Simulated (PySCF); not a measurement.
Method: PySCF with PBE-D3(BJ)/def2-TZVP // PBE0-D4/def2-SVP. Gas-phase values, no solvent. 

Reference species (SMILES): `c1([SiH3])cccc2c1ccc(c2)Cl` (neutral, multiplicity 1).

```yaml
HOMO: -5.75 eV
dipole_moment: 1.25 D
```

Changed species: `[SiH3]c1c(Cl)ccc2ccccc12`.

**Question.** Give the shifts of the HOMO and dipole moment.

**Answer.** the HOMO increases by 0.06 eV, to -5.69 eV; the dipole moment rises by 0.75 D, to 2.00 D.
